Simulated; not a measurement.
`BC1C=CN1` + `N#CO` → `BOC#N` + `C1=CNC1` at 400 K and 1 bar (ligand exchange at a B–C bond).

Program: an electronic-structure code. Geometries: PBE0-D4/def2-TZVP. ΔE: electronic, gas phase. CCSD(T)/CBS is the MP2 limit (def2-TZVPP, def2-QZVPP) plus CCSD(T) − MP2 in def2-TZVPP, frozen cores. This one scheme is used for every species. One conformer a species, not always the lowest.

```csv
species,CCSD(T)/CBS energy (Eh),H − E (kJ/mol),S (J/(mol·K))
`BC1C=CN1`,-197.17235,252.7,317.1
`N#CO`,-168.48100,73.4,255.2
`BOC#N`,-193.90056,110.7,293.4
`C1=CNC1`,-171.78957,217.9,285.3
```

H − E and S are ideal-gas, rigid-rotor, harmonic terms from PBE0-D4/def2-TZVP, for one conformer and one mirror image of each species. 1 Eh = 2625.50 kJ/mol, R = 8.31446 J/(mol·K).

By hand: ΔE, ΔH, ΔS and ΔG.

ΔE = (-193.90056) + (-171.78957) − (-197.17235) − (-168.48100) = -0.03678 Eh = -96.6 kJ/mol. Δ(H − E) = 110.7 + 217.9 − 252.7 − 73.4 = 2.5, so ΔH = -94.1 kJ/mol. ΔS = 293.4 + 285.3 − 317.1 − 255.2 = 6.4 J/(mol·K). ΔG = -94.1 − 400 × (6.4)/1000 = -96.7 kJ/mol.

By hand: the equilibrium constant, and the temperature at which ΔG would vanish if ΔH and ΔS stayed fixed.

log₁₀ K = −ΔG/(RT ln 10) = 12.6. ΔH and −TΔS have one sign here, so there is no such temperature.

The number of gas molecules stays the same, so ΔS is small and ΔH decides. A doubt of 5 kJ/mol in ΔE shifts log₁₀ K by 0.7 here. Other conformers and mirror images would add mixing entropy, several J/(mol·K) or more a flexible species. These are equilibria of isolated gas molecules and say nothing of rates. Largest T1 diagnostic: 0.016 (customary marks: 0.02 for closed shells, 0.045 for open ones).

ΔS is within the doubt of such terms, so its sign, and with it that verdict, could turn.

Wall-clock times of runs on species here (4 to 11 atoms): PBE0-D4/def2-TZVPP single point (4 runs), 1.6 to 4.1 s each; MP2/def2-QZVPP single point (3 runs), 9 to 32 s each; PBE0-D4/def2-TZVP relaxation (4 runs), 15 to 41 s each; PBE0-D4/def2-TZVP vibrational analysis (4 runs), 22 s to 2.8 min each. They ran on 2 threads of various AMD EPYC, Arm Neoverse and Intel Xeon processors. The hosts were shared, and the program was a development build.
